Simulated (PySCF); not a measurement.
PySCF job for C₃H₃ClF₂, SMILES F[C@@H]1C[C@@]1(F)Cl, ωB97X/def2-TZVP. The structure is a stationary point at PBE0-D3(BJ)/def2-SVP. The structure was generated by enumeration; whether it is a known compound was not checked.

```python
import numpy as np
from pyscf import gto, scf, dft, lo
from pyscf.data import radii
from pyscf.prop.polarizability import rks as pol

mol = gto.M(
    atom='''
    F     2.03199055   -0.25639302    0.86211807
    C     1.20589549    0.06819862   -0.14991438
    C     0.45920731    1.37438881   -0.05433834
    C    -0.25544018    0.07934674    0.13279496
    F    -0.64478944   -0.23883356    1.37293767
    Cl   -1.37687112   -0.48758407   -1.08649155
    H     1.55407280   -0.28585141   -1.12577293
    H     0.28927593    1.96125665   -0.95945512
    H     0.62067460    1.93895838    0.86882904
    ''',
    basis='def2-TZVP',
    charge=0,
    spin=0,
    max_memory=1600,
    verbose=4,
)
mf = dft.RKS(mol, xc='wb97x').density_fit(auxbasis='def2-universal-jkfit')
mf.grids.level = 3
mf.conv_tol = 1e-10
mf.max_cycle = 100
mf.kernel()
mf.analyze()

# [left out here: the lines that compute and print the populations, bond orders, multipoles and polarizability]
```

Program output:

```
[...]
MO #141 energy= 3.18284765819135   occ= 0
MO #142 energy= 3.19864140543064   occ= 0
MO #143 energy= 3.26224260789752   occ= 0
MO #144 energy= 3.31854877553024   occ= 0
MO #145 energy= 3.33480050487753   occ= 0
MO #146 energy= 3.4004346814427    occ= 0
MO #147 energy= 3.43376889801459   occ= 0
MO #148 energy= 3.47718698082313   occ= 0
MO #149 energy= 3.55241718973454   occ= 0
MO #150 energy= 3.58771288629783   occ= 0
MO #151 energy= 3.64694425417586   occ= 0
MO #152 energy= 3.66977389913925   occ= 0
MO #153 energy= 3.68208453111292   occ= 0
MO #154 energy= 3.74874575363898   occ= 0
MO #155 energy= 3.81659079903044   occ= 0
MO #156 energy= 3.85570547412871   occ= 0
MO #157 energy= 3.93631383104485   occ= 0
MO #158 energy= 3.96829271442405   occ= 0
MO #159 energy= 4.00431738019218   occ= 0
MO #160 energy= 4.01771229629791   occ= 0
MO #161 energy= 4.05224885087807   occ= 0
MO #162 energy= 4.1100015458789    occ= 0
MO #163 energy= 4.15481999643475   occ= 0
MO #164 energy= 4.17223453438647   occ= 0
MO #165 energy= 4.21053401701198   occ= 0
MO #166 energy= 4.24320836595194   occ= 0
MO #167 energy= 4.26764315923362   occ= 0
MO #168 energy= 4.2988548000335    occ= 0
MO #169 energy= 4.3541494280497    occ= 0
MO #170 energy= 4.42520479153678   occ= 0
MO #171 energy= 4.49898921492702   occ= 0
MO #172 energy= 4.58358715158619   occ= 0
MO #173 energy= 4.82182958189401   occ= 0
MO #174 energy= 4.85052758741316   occ= 0
MO #175 energy= 5.00706140061789   occ= 0
MO #176 energy= 5.20749475220622   occ= 0
MO #177 energy= 5.62223381658708   occ= 0
MO #178 energy= 6.9571799473911    occ= 0
MO #179 energy= 6.96249038951217   occ= 0
MO #180 energy= 6.96874948493731   occ= 0
MO #181 energy= 6.97181209187483   occ= 0
MO #182 energy= 7.04930249678479   occ= 0
MO #183 energy= 7.05552997448061   occ= 0
MO #184 energy= 7.10127325140849   occ= 0
MO #185 energy= 7.1081299059874    occ= 0
MO #186 energy= 7.30150109511653   occ= 0
MO #187 energy= 7.38920323830203   occ= 0
MO #188 energy= 7.39777393977316   occ= 0
MO #189 energy= 7.40745276534617   occ= 0
MO #190 energy= 7.44530372543072   occ= 0
MO #191 energy= 7.55757467318157   occ= 0
MO #192 energy= 8.44794703503272   occ= 0
MO #193 energy= 8.47007058987114   occ= 0
MO #194 energy= 8.47749276680859   occ= 0
MO #195 energy= 8.49406188638218   occ= 0
MO #196 energy= 8.83097889413176   occ= 0
MO #197 energy= 8.91708850741068   occ= 0
MO #198 energy= 8.93345209613743   occ= 0
MO #199 energy= 9.00409909829946   occ= 0
MO #200 energy= 9.05345788563954   occ= 0
MO #201 energy= 9.10150680705944   occ= 0
MO #202 energy= 10.8383520621073   occ= 0
MO #203 energy= 10.8672130472933   occ= 0
MO #204 energy= 11.3979497604304   occ= 0
MO #205 energy= 22.4157519777663   occ= 0
MO #206 energy= 22.4842668955452   occ= 0
MO #207 energy= 22.5891146507998   occ= 0
MO #208 energy= 25.5836253878555   occ= 0
MO #209 energy= 57.1345486149196   occ= 0
MO #210 energy= 57.3303082347155   occ= 0
 ** Mulliken pop on meta-lowdin orthogonal AOs  **
 ** Mulliken pop  **
pop of  0 F 1s            1.99997
pop of  0 F 2s            1.82754
pop of  0 F 3s            0.00434
pop of  0 F 4s            0.00059
pop of  0 F 5s            0.00002
pop of  0 F 2px           1.79042
pop of  0 F 2py           1.92969
pop of  0 F 2pz           1.71345
pop of  0 F 3px           0.00291
pop of  0 F 3py           0.00303
pop of  0 F 3pz           0.00283
pop of  0 F 4px           0.00019
pop of  0 F 4py           0.00019
pop of  0 F 4pz           0.00019
pop of  0 F 3dxy          0.00082
pop of  0 F 3dyz          0.00109
pop of  0 F 3dz^2         0.00146
pop of  0 F 3dxz          0.00299
pop of  0 F 3dx2-y2       0.00084
pop of  0 F 4dxy          0.00009
pop of  0 F 4dyz          0.00010
pop of  0 F 4dz^2         0.00016
pop of  0 F 4dxz          0.00032
pop of  0 F 4dx2-y2       0.00008
pop of  0 F 4f-3          0.00002
pop of  0 F 4f-2          0.00007
pop of  0 F 4f-1          0.00003
pop of  0 F 4f+0          0.00004
pop of  0 F 4f+1          0.00011
pop of  0 F 4f+2          0.00007
pop of  0 F 4f+3          0.00002
pop of  1 C 1s            1.99992
pop of  1 C 2s            0.93463
pop of  1 C 3s            0.00530
pop of  1 C 4s            0.00096
pop of  1 C 5s            0.00016
pop of  1 C 2px           0.87423
pop of  1 C 2py           1.05998
pop of  1 C 2pz           0.90685
pop of  1 C 3px           0.00818
pop of  1 C 3py           0.00426
pop of  1 C 3pz           0.00776
pop of  1 C 4px           0.00062
pop of  1 C 4py           0.00018
pop of  1 C 4pz           0.00061
pop of  1 C 3dxy          0.00329
pop of  1 C 3dyz          0.00196
pop of  1 C 3dz^2         0.00537
pop of  1 C 3dxz          0.00182
pop of  1 C 3dx2-y2       0.00295
pop of  1 C 4dxy          0.00019
pop of  1 C 4dyz          0.00029
pop of  1 C 4dz^2         0.00022
pop of  1 C 4dxz          0.00080
pop of  1 C 4dx2-y2       0.00020
pop of  1 C 4f-3          0.00047
pop of  1 C 4f-2          0.00038
pop of  1 C 4f-1          0.00046
pop of  1 C 4f+0          0.00034
pop of  1 C 4f+1          0.00086
pop of  1 C 4f+2          0.00032
pop of  1 C 4f+3          0.00025
pop of  2 C 1s            1.99991
pop of  2 C 2s            1.00158
pop of  2 C 3s            0.00258
pop of  2 C 4s            0.00148
pop of  2 C 5s            0.00013
pop of  2 C 2px           1.11596
pop of  2 C 2py           0.96424
pop of  2 C 2pz           1.15930
pop of  2 C 3px           0.00234
pop of  2 C 3py           0.00555
pop of  2 C 3pz           0.00372
pop of  2 C 4px           0.00031
pop of  2 C 4py           0.00043
pop of  2 C 4pz           0.00068
pop of  2 C 3dxy          0.00179
pop of  2 C 3dyz          0.00061
pop of  2 C 3dz^2         0.00345
pop of  2 C 3dxz          0.00063
pop of  2 C 3dx2-y2       0.00239
pop of  2 C 4dxy          0.00025
pop of  2 C 4dyz          0.00061
pop of  2 C 4dz^2         0.00031
pop of  2 C 4dxz          0.00032
pop of  2 C 4dx2-y2       0.00019
pop of  2 C 4f-3          0.00042
pop of  2 C 4f-2          0.00022
pop of  2 C 4f-1          0.00141
pop of  2 C 4f+0          0.00003
pop of  2 C 4f+1          0.00007
pop of  2 C 4f+2          0.00043
pop of  2 C 4f+3          0.00011
pop of  3 C 1s            1.99992
pop of  3 C 2s            0.91457
pop of  3 C 3s            0.00643
pop of  3 C 4s            0.00116
pop of  3 C 5s            0.00015
pop of  3 C 2px           0.94103
pop of  3 C 2py           1.07646
pop of  3 C 2pz           0.72113
pop of  3 C 3px           0.00632
pop of  3 C 3py           0.00459
pop of  3 C 3pz           0.00891
pop of  3 C 4px           0.00110
pop of  3 C 4py           0.00038
pop of  3 C 4pz           0.00104
pop of  3 C 3dxy          0.00315
pop of  3 C 3dyz          0.00383
pop of  3 C 3dz^2         0.00518
pop of  3 C 3dxz          0.00441
pop of  3 C 3dx2-y2       0.00303
pop of  3 C 4dxy          0.00016
pop of  3 C 4dyz          0.00031
pop of  3 C 4dz^2         0.00045
pop of  3 C 4dxz          0.00057
pop of  3 C 4dx2-y2       0.00023
pop of  3 C 4f-3          0.00065
pop of  3 C 4f-2          0.00053
pop of  3 C 4f-1          0.00046
pop of  3 C 4f+0          0.00065
pop of  3 C 4f+1          0.00088
pop of  3 C 4f+2          0.00042
pop of  3 C 4f+3          0.00035
pop of  4 F 1s            1.99997
pop of  4 F 2s            1.82791
pop of  4 F 3s            0.00459
pop of  4 F 4s            0.00058
pop of  4 F 5s            0.00003
pop of  4 F 2px           1.90807
pop of  4 F 2py           1.92832
pop of  4 F 2pz           1.57832
pop of  4 F 3px           0.00383
pop of  4 F 3py           0.00325
pop of  4 F 3pz           0.00195
pop of  4 F 4px           0.00019
pop of  4 F 4py           0.00019
pop of  4 F 4pz           0.00023
pop of  4 F 3dxy          0.00031
pop of  4 F 3dyz          0.00170
pop of  4 F 3dz^2         0.00347
pop of  4 F 3dxz          0.00199
pop of  4 F 3dx2-y2       0.00025
pop of  4 F 4dxy          0.00005
pop of  4 F 4dyz          0.00017
pop of  4 F 4dz^2         0.00039
pop of  4 F 4dxz          0.00022
pop of  4 F 4dx2-y2       0.00003
pop of  4 F 4f-3          0.00000
pop of  4 F 4f-2          0.00003
pop of  4 F 4f-1          0.00009
pop of  4 F 4f+0          0.00012
pop of  4 F 4f+1          0.00011
pop of  4 F 4f+2          0.00003
pop of  4 F 4f+3          0.00000
pop of  5 Cl 1s           1.99999
pop of  5 Cl 2s           1.99973
pop of  5 Cl 3s           1.86548
pop of  5 Cl 4s           0.00309
pop of  5 Cl 5s           0.00018
pop of  5 Cl 2px          1.99992
pop of  5 Cl 2py          1.99993
pop of  5 Cl 2pz          1.99992
pop of  5 Cl 3px          1.66659
pop of  5 Cl 3py          1.89535
pop of  5 Cl 3pz          1.61186
pop of  5 Cl 4px          0.00318
pop of  5 Cl 4py          0.00233
pop of  5 Cl 4pz          0.00431
pop of  5 Cl 5px          0.00023
pop of  5 Cl 5py          0.00014
pop of  5 Cl 5pz          0.00020
pop of  5 Cl 6px          0.00010
pop of  5 Cl 6py          0.00010
pop of  5 Cl 6pz          0.00013
pop of  5 Cl 3dxy         0.00266
pop of  5 Cl 3dyz         0.00257
pop of  5 Cl 3dz^2        0.00209
pop of  5 Cl 3dxz         0.00688
pop of  5 Cl 3dx2-y2      0.00252
pop of  5 Cl 4dxy         0.00016
pop of  5 Cl 4dyz         0.00013
pop of  5 Cl 4dz^2        0.00045
pop of  5 Cl 4dxz         0.00008
pop of  5 Cl 4dx2-y2      0.00013
pop of  5 Cl 4f-3         0.00012
pop of  5 Cl 4f-2         0.00029
pop of  5 Cl 4f-1         0.00013
pop of  5 Cl 4f+0         0.00014
pop of  5 Cl 4f+1         0.00034
pop of  5 Cl 4f+2         0.00023
pop of  5 Cl 4f+3         0.00010
pop of  6 H 1s            0.85893
pop of  6 H 2s            0.00615
pop of  6 H 3s            0.00303
pop of  6 H 2px           0.00046
pop of  6 H 2py           0.00031
pop of  6 H 2pz           0.00081
pop of  7 H 1s            0.84687
pop of  7 H 2s            0.00520
pop of  7 H 3s            0.00262
pop of  7 H 2px           0.00009
pop of  7 H 2py           0.00040
pop of  7 H 2pz           0.00056
pop of  8 H 1s            0.83950
pop of  8 H 2s            0.00576
pop of  8 H 3s            0.00275
pop of  8 H 2px           0.00009
pop of  8 H 2py           0.00044
pop of  8 H 2pz           0.00055
 [note: PySCF takes these on meta-Lowdin orbitals]
 ** Mulliken atomic charges  **
charge of    0F =     -0.28368
charge of    1C =      0.17623
charge of    2C =     -0.27143
charge of    3C =      0.29156
charge of    4F =     -0.26640
charge of    5Cl =     -0.07176
charge of    6H =      0.13031
charge of    7H =      0.14425
charge of    8H =      0.15092
Dipole moment(X, Y, Z, Debye):  0.62413,  1.54368, -1.47425
Mulliken charges [-0.1987  0.063  -0.2883  0.2502 -0.1727 -0.0793  0.1228  0.1448  0.1582] spin [0. 0. 0. 0. 0. 0. 0. 0. 0.]
lowdin charges [ 0.1639 -0.3215 -0.1921 -0.6661  0.1966  0.3817  0.1393  0.1432  0.1551] spin [0. 0. 0. 0. 0. 0. 0. 0. 0.]
meta_lowdin charges [-0.2837  0.1762 -0.2714  0.2916 -0.2664 -0.0718  0.1303  0.1443  0.1509] spin [0. 0. 0. 0. 0. 0. 0. 0. 0.]
IAO charges [-0.2932  0.1571 -0.3314  0.2816 -0.2755 -0.0538  0.1596  0.1741  0.1815] spin [0. 0. 0. 0. 0. 0. 0. 0. 0.]
bond order F1-C2: Mayer 1.064, Wiberg (Lowdin) 1.724
bond order C2-C3: Mayer 0.923, Wiberg (Lowdin) 1.235
bond order C2-C4: Mayer 0.943, Wiberg (Lowdin) 1.203
bond order C3-C4: Mayer 0.959, Wiberg (Lowdin) 1.250
bond order C4-F5: Mayer 1.104, Wiberg (Lowdin) 1.746
bond order C2-Cl6: Mayer 0.036, Wiberg (Lowdin) 0.122
bond order C3-Cl6: Mayer 0.027, Wiberg (Lowdin) 0.121
bond order C4-Cl6: Mayer 1.121, Wiberg (Lowdin) 1.657
bond order C2-H7: Mayer 0.969, Wiberg (Lowdin) 0.851
bond order C3-H8: Mayer 0.935, Wiberg (Lowdin) 0.862
bond order C3-H9: Mayer 0.951, Wiberg (Lowdin) 0.846
dipole / D [ 0.6241  1.5437 -1.4742] traceless quadrupole (Buckingham) / D A [[-3.5085  0.7439 -2.8735]
 [ 0.7439  3.8253  1.2158]
 [-2.8735  1.2158 -0.3168]]
ESP charges [-0.1624  0.0789 -0.3673  0.1563 -0.121  -0.0927  0.129   0.1659  0.2133]
Isotropic polarizability 45.8478205659
Polarizability anisotropy 4.48575570189
 [note: both in bohr^3. PySCF takes this anisotropy from the diagonal elements only, so it depends on the orientation; the off-diagonal elements here (xy 3.63, xz 5.90, yz 2.47) make the rotation-invariant anisotropy much larger]
```

Self-consistency was reached.
